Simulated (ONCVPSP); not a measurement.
**PBEsol ONCV dataset for neodymium (Nd), scalar-relativistic all-electron reference.**

ONCVPSP 4.0.1 was run on this input:

```
# ATOM AND REFERENCE CONFIGURATION
# atsym  z   nc   nv     iexc    psfile
  Nd 60.00    9    4  -116133      upf
#
#   n    l    f
    1    0    2.00
    2    0    2.00
    2    1    6.00
    3    0    2.00
    3    1    6.00
    3    2   10.00
    4    0    2.00
    4    1    6.00
    4    2   10.00
    4    3    4.00
    5    0    2.00
    5    1    6.00
    6    0    2.00
#
# PSEUDOPOTENTIAL AND OPTIMIZATION
# lmax
    3
#
#   l,   rc,      ep,       ncon, nbas, qcut
    0    2.55    0.00    4    9    5.60
    1    2.20    0.00    4    7    5.40
    2    2.25    0.34    3    7    3.80
    3    0.85    0.00    4    8   13.40
#
# LOCAL POTENTIAL
# lloc, lpopt,  rc(5),   dvloc0
    4    5    0.75    6.00
#
# VANDERBILT-KLEINMAN-BYLANDER PROJECTORs
# l, nproj, debl
    0    2    1.20
    1    2    3.00
    2    2    1.60
    3    2    2.30
#
# MODEL CORE CHARGE
# icmod, fcfact, rcfact
    0    0.00    0.00
#
# LOG DERIVATIVE ANALYSIS
# epsh1, epsh2, depsh
   -3.00    5.00    0.02
#
# OUTPUT GRID
# rlmax, drl
    6.00    0.01
#
# TEST CONFIGURATIONS
# ncnf
    4
# nvcnf
#   n    l    f
    4
    4    3    4.00
    5    0    2.00
    5    1    6.00
    6    0    1.00
#
    4
    4    3    4.00
    5    0    2.00
    5    1    6.00
    6    0    0.00
#
    4
    4    3    3.00
    5    0    2.00
    5    1    6.00
    6    0    0.00
#
    5
    4    3    4.00
    5    0    2.00
    5    1    6.00
    6    0    1.00
    6    1    1.00
#
```

Command:

```bash
oncvpsp.x < Nd.dat > Nd.out
```

Output (shortened: citation, most of the input echo, consistency checks and plot data are left out):

```
ONCVPSP  (Optimized Norm-Conservinng Vanderbilt PSeudopotential)
scalar-relativistic version 4.0.1

#   n    l    f        energy (Ha)
    1    0    2.00    -1.5943539E+03
    2    0    2.00    -2.5788715E+02
    2    1    6.00    -2.3056129E+02
    3    0    2.00    -5.5941310E+01
    3    1    6.00    -4.7324892E+01
    3    2   10.00    -3.5366541E+01
    4    0    2.00    -1.1116530E+01
    4    1    6.00    -8.2942477E+00
    4    2   10.00    -4.2838916E+00
    4    3    4.00    -6.5663449E-02
    5    0    2.00    -1.4879582E+00
    5    1    6.00    -8.1206684E-01
    6    0    2.00    -1.2937287E-01

Reference configufation results
  iterations    36
  all-electron total energy (Ha)   -9.62046890D+03

Begin loop to  construct optimized pseudo wave functions
and semi-local pseudopoentials for all angular momenta

Calculating optimized projector #   1

 for l=   0

    Fraction of norm inside rc  0.970876
    Optimizing pswf for qcut=   5.60 a_B^-1,  ecut=  15.69 Ha
    Residual kinetic energy error=  4.57D-08 Ha

    Energy error per electron        Cutoff
         Ha          eV             Ha
         0.01000     0.27211        6.23
         0.00100     0.02721        9.02
         0.00010     0.00272       11.05
         0.00001     0.00027       12.79

Calculating optimized projector #   2

 for l=   0

    Fraction of norm inside rc  0.079653
    Optimizing pswf for qcut=   5.60 a_B^-1,  ecut=  15.69 Ha
    Residual kinetic energy error=  9.19D-08 Ha

    Energy error per electron        Cutoff
         Ha          eV             Ha
         0.01000     0.27211        2.74
         0.00100     0.02721        8.12
         0.00010     0.00272       10.57
         0.00001     0.00027       12.65

   Wellstate for l =  1  n =  7
     eigenvalue =   2.1879
     asymptotic potential =   2.6879
     half-point radius =  3.5895

Calculating optimized projector #   1

 for l=   1

    Fraction of norm inside rc  0.803131
    Optimizing pswf for qcut=   5.40 a_B^-1,  ecut=  14.59 Ha
    Residual kinetic energy error=  2.04D-05 Ha

    Energy error per electron        Cutoff
         Ha          eV             Ha
         0.01000     0.27211        4.20
         0.00100     0.02721       10.14
         0.00010     0.00272       12.92
         0.00001     0.00027       19.86

Calculating optimized projector #   2

 for l=   1

    Fraction of norm inside rc  0.171034
    Optimizing pswf for qcut=   5.40 a_B^-1,  ecut=  14.59 Ha
    Residual kinetic energy error=  3.82D-04 Ha

    Energy error per electron        Cutoff
         Ha          eV             Ha
         0.01000     0.27211        8.35
         0.00100     0.02721       12.67
         0.00010     0.00272       26.20
         0.00001     0.00027       40.63

WARNING wellstate: moderately localized bound state found for n= 5 l=  2
WARNING scattering state with energy  0.05000000
WARNING will be used for the first projector

   Wellstate for l =  2  n =  6
     eigenvalue =   0.0500
     asymptotic potential =   0.5500
     half-point radius = 25.3580

   Wellstate for l =  2  n =  7
     eigenvalue =   1.6500
     asymptotic potential =   2.1500
     half-point radius =  4.7559

Calculating optimized projector #   1

 for l=   2

    Fraction of norm inside rc  0.051090
    Optimizing pswf for qcut=   3.81 a_B^-1,  ecut=   7.25 Ha
    Residual kinetic energy error=  4.64D-05 Ha

    Energy error per electron        Cutoff
         Ha          eV             Ha
         0.01000     0.27211        3.02
         0.00100     0.02721        4.97
         0.00010     0.00272        6.76
         0.00001     0.00027       11.65

Calculating optimized projector #   2

 for l=   2

    Fraction of norm inside rc  0.129804
    Optimizing pswf for qcut=   3.81 a_B^-1,  ecut=   7.25 Ha
    Residual kinetic energy error=  2.18D-03 Ha

    Energy error per electron        Cutoff
         Ha          eV             Ha
         0.01000     0.27211        5.96
         0.00100     0.02721        7.85
         0.00010     0.00272       13.05
         0.00001     0.00027       23.01

   Wellstate for l =  3  n =  5
     eigenvalue =   2.2343
     asymptotic potential =   2.7343
     half-point radius =  2.1577

Calculating optimized projector #   1

 for l=   3

    Fraction of norm inside rc  0.435912
    Optimizing pswf for qcut=  13.39 a_B^-1,  ecut=  89.71 Ha
    Residual kinetic energy error=  3.57D-02 Ha

    Energy error per electron        Cutoff
         Ha          eV             Ha
         0.01000     0.27211      188.59
         0.00100     0.02721      363.83
         0.00010     0.00272      519.22

Calculating optimized projector #   2

 for l=   3

    Fraction of norm inside rc  0.128833
    Optimizing pswf for qcut=  13.39 a_B^-1,  ecut=  89.71 Ha
    Residual kinetic energy error=  2.29D-02 Ha

    Energy error per electron        Cutoff
         Ha          eV             Ha
         0.01000     0.27211       97.31
         0.00100     0.02721      212.00
         0.00010     0.00272      454.24
         0.00001     0.00027      589.98

Construct Vanderbilt / Kleinmman-Bylander projectors

B matrix Hermiticity error, ll=   0
   1   2    9.0963E-05

  Orthonormal projector coefficients  1.7310E+01  9.3641E-01

B matrix Hermiticity error, ll=   1
   1   2   -3.0177E-04

  Orthonormal projector coefficients  1.3675E+01  1.0790E+00

B matrix Hermiticity error, ll=   2
   1   2    3.6583E-05

  Orthonormal projector coefficients  7.8289E+00  6.0746E-01

B matrix Hermiticity error, ll=   3
   1   2    5.8824E-04

  Orthonormal projector coefficients -4.8186E+01 -1.3425E+01

Pseudoatom total energy  -57.078739

Diagnostic tests using Vanderbilt-Kleinman-Bylander pseudopotentials
  1 or more projectors used as specified by nproj input data

   l    rcore       rmatch      e in        delta e   norm test  slope test

   0   2.5571372   2.6347775  -1.4879582   0.0000007   1.0001129   1.0001047
   0   2.5571372   2.6347775  -0.1293729   0.0000007   1.0000165   1.0000133

   1   2.2019351   2.2687906  -0.8120668  -0.0000015   1.0000885   1.0000968
   1   2.2019351   2.2687906   2.1879332   0.0000445   1.0001759   1.0001759

   2   2.2552591   2.3237336   0.0500000  -0.0000247   1.0000638   1.0000638
   2   2.2552591   2.3237336   1.6500000   0.0000158   1.0002630   1.0002630

   3   0.8506004   0.8764265  -0.0656634   0.0002204   1.0002963   1.0000739
   3   0.8506004   0.8764265   2.2343366   0.0000094   1.0006630   1.0006630

 Testing for bound ghosts
   n   l    E NL Schr. Eq   E Basis Diag.   E Cutoff

       0                      -15.275870     53.74  WARNING - GHOST(-)
   1   0       -1.487957       -1.487941     53.74
   2   0       -0.129372       -0.113639     53.74

       1                       -3.214842     46.01  WARNING - GHOST(-)
   2   1       -0.812068       -0.812034     46.01

   3   2       -0.071042       -0.058359     50.63

   4   3       -0.065443       -0.004167    535.94

 Testing for highly-localized positive-energy ghosts
       l    <radius>/rc     E Basis Diag.   E Cutoff

       2        0.415463        3.544141     50.63  WARNING - GHOST(+)

Test configuration 0

   n   l     f        eae           eps        diff
   1   0  2.0000-1594.35386817
   2   0  2.0000 -257.88714703
   2   1  6.0000 -230.56129286
   3   0  2.0000  -55.94130990
   3   1  6.0000  -47.32489188
   3   2 10.0000  -35.36654079
   4   0  2.0000  -11.11653033
   4   1  6.0000   -8.29424768
   4   2 10.0000   -4.28389159
   4   3  4.0000   -0.06566345   -0.06544307    2.20D-04
   5   0  2.0000   -1.48795815   -1.48795749    6.61D-07
   5   1  6.0000   -0.81206684   -0.81206832   -1.48D-06
   6   0  2.0000   -0.12937287   -0.12937221    6.61D-07

    Total energies and differences
      AE_ref= -9.62046890D+03  AE_tst= -9.62046890D+03  dif=  0.00D+00
      PS_ref= -5.70787391D+01  PS_tst= -5.70787391D+01  dif=  1.85D-13
      PSP excitation error= -1.85D-13

Test configuration 1

   n   l     f        eae           eps        diff
   1   0  2.0000-1594.57217656
   2   0  2.0000 -258.10436890
   2   1  6.0000 -230.77866141
   3   0  2.0000  -56.15709664
   3   1  6.0000  -47.54070945
   3   2 10.0000  -35.58249259
   4   0  2.0000  -11.33284411
   4   1  6.0000   -8.51076578
   4   2 10.0000   -4.50075488
   4   3  4.0000   -0.28283814   -0.28287169   -3.36D-05
   5   0  2.0000   -1.70791753   -1.70764443    2.73D-04
   5   1  6.0000   -1.03150051   -1.03145235    4.82D-05
   6   0  1.0000   -0.30127774   -0.30124724    3.05D-05

    Total energies and differences
      AE_ref= -9.62046890D+03  AE_tst= -9.62025469D+03  dif=  2.14D-01
      PS_ref= -5.70787391D+01  PS_tst= -5.68648687D+01  dif=  2.14D-01
      PSP excitation error=  3.41D-04

Test configuration 2

   n   l     f        eae           eps        diff
   1   0  2.0000-1594.82882118
   2   0  2.0000 -258.35933205
   2   1  6.0000 -231.03381173
   3   0  2.0000  -56.41006597
   3   1  6.0000  -47.79371789
   3   2 10.0000  -35.83568739
   4   0  2.0000  -11.58637017
   4   1  6.0000   -8.76453314
   4   2 10.0000   -4.75491320
   4   3  4.0000   -0.53655357   -0.53717943   -6.26D-04
   5   0  2.0000   -1.96473203   -1.96418593    5.46D-04
   5   1  6.0000   -1.28609679   -1.28594701    1.50D-04

    Total energies and differences
      AE_ref= -9.62046890D+03  AE_tst= -9.61986180D+03  dif=  6.07D-01
      PS_ref= -5.70787391D+01  PS_tst= -5.64719385D+01  dif=  6.07D-01
      PSP excitation error=  2.99D-04

Test configuration 3

psatom: WARNING lschvkbb convergence error n,l,iter=   4   3   3
ea(ii),et,emin,emax -6.544307E-02 -7.198738E-02 -7.198738E-02 -7.198738E-02
run_config: WARNING for fully non-local PS atom, stg. 1
 WARNING no output for configuration 4

Test configuration 4

   n   l     f        eae           eps        diff
   1   0  2.0000-1594.39771999
   2   0  2.0000 -257.93052857
   2   1  6.0000 -230.60471917
   3   0  2.0000  -55.98399635
   3   1  6.0000  -47.36759079
   3   2 10.0000  -35.40931560
   4   0  2.0000  -11.15962844
   4   1  6.0000   -8.33746598
   4   2 10.0000   -4.32732041
   4   3  4.0000   -0.10932042   -0.10947985   -1.59D-04
   5   0  2.0000   -1.53360544   -1.53337816    2.27D-04
   5   1  6.0000   -0.85716440   -0.85703200    1.32D-04
   6   0  1.0000   -0.15343530   -0.15341160    2.37D-05
   6   1  1.0000   -0.06537730   -0.06537492    2.38D-06

    Total energies and differences
      AE_ref= -9.62046890D+03  AE_tst= -9.62038230D+03  dif=  8.66D-02
      PS_ref= -5.70787391D+01  PS_tst= -5.69923841D+01  dif=  8.64D-02
      PSP excitation error=  2.41D-04
```

Note: ghosts flagged at negative energy: s at -415.7 eV, p at -87.5 eV; GHOST(+) flagged for d at 96.4 eV. A true bound ghost makes a file unfit for plane-wave use.

The run took about 6.5 s on one core of a shared server CPU.
